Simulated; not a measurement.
Species: Te II. Configuration: [Kr] 4d10 5s2 5p3. Method: scalar-relativistic Kohn-Sham, LDA (Slater exchange, Perdew-Wang correlation), spin-polarised, spherical densities, point nucleus; open shells are filled with parallel spins first (spin-orbit coupling, left out, can overturn this in heavy ions); computed with a radial shooting solver on a logarithmic mesh with Libxc functionals.

Normalised radial functions P(r) = r R(r), r in bohr:

| r | 4d up | 4d down | 5s down |
|---|---|---|---|
| 0.004065 | 0.0001 | 0.0001 | 0.0695 |
| 0.005422 | 0.0003 | 0.0003 | 0.0836 |
| 0.007232 | 0.0007 | 0.0007 | 0.0977 |
| 0.009569 | 0.0015 | 0.0015 | 0.1090 |
| 0.01276 | 0.0033 | 0.0033 | 0.1142 |
| 0.01702 | 0.0071 | 0.0071 | 0.1073 |
| 0.0227 | 0.0150 | 0.0151 | 0.0816 |
| 0.03028 | 0.0310 | 0.0312 | 0.0317 |
| 0.04039 | 0.0617 | 0.0619 | -0.0416 |
| 0.05387 | 0.1165 | 0.1170 | -0.1238 |
| 0.07185 | 0.2061 | 0.2070 | -0.1808 |
| 0.09583 | 0.3339 | 0.3354 | -0.1648 |
| 0.1278 | 0.4811 | 0.4833 | -0.0446 |
| 0.1705 | 0.5884 | 0.5910 | 0.1441 |
| 0.2274 | 0.5561 | 0.5585 | 0.2723 |
| 0.3032 | 0.2920 | 0.2931 | 0.1890 |
| 0.4045 | -0.1970 | -0.1982 | -0.1111 |
| 0.5394 | -0.7405 | -0.7440 | -0.3893 |
| 0.7195 | -1.0738 | -1.0784 | -0.3354 |
| 0.952 | -1.0528 | -1.0563 | 0.0771 |
| 1.27 | -0.7646 | -0.7632 | 0.5777 |
| 1.693 | -0.4170 | -0.4099 | 0.8140 |
| 2.259 | -0.1661 | -0.1591 | 0.6988 |
| 3.013 | -0.0450 | -0.0420 | 0.4081 |
| 4.018 | -0.0074 | -0.0068 | 0.1597 |
| 5.359 | -0.0006 | -0.0006 | 0.0385 |
| 7.148 | 0.0000 | 0.0000 | 0.0050 |

4d up: eigenvalue -50.761 eV, 1 radial node at r = 0.364 bohr, <r> = 0.975 bohr, 90 % of the charge inside 1.50 bohr. 4d down: eigenvalue -50.382 eV, 1 radial node at r = 0.364 bohr, <r> = 0.969 bohr, 90 % of the charge inside 1.48 bohr. 5s down: eigenvalue -22.562 eV, 4 radial nodes at r = 0.0346, 0.137, 0.368, 0.912 bohr, <r> = 2.02 bohr, 90 % of the charge inside 2.95 bohr.

Timing: the calculation behind this took 0.24 s on one thread (processor not recorded).
